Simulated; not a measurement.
Results of a calculation; reference values are marked as such.
All-electron atom: Sm LXI in 1s1.75 2s0.25 (fractional occupations, a model configuration). Code: a radial shooting solver on a logarithmic mesh with Libxc functionals. Model: scalar-relativistic Kohn-Sham, OLYP, spin-polarised, spherical densities, finite nucleus; open shells are filled with parallel spins first (spin-orbit coupling, left out, can overturn this in heavy ions); Fermi nuclear charge, rms radius 5.0819 fm.

Unscreened Slater integrals over Kohn-Sham orbitals (hartree). They are taken over the spin-up orbitals.

integral    value
F0(2s,2s)  9.8959
F0(2s,1s)  13.944
G0(2s,1s)  1.4680
F0(1s,1s)  41.890

Time and hardware: the run behind this took 0.04 s of wall time on one thread (processor not recorded).
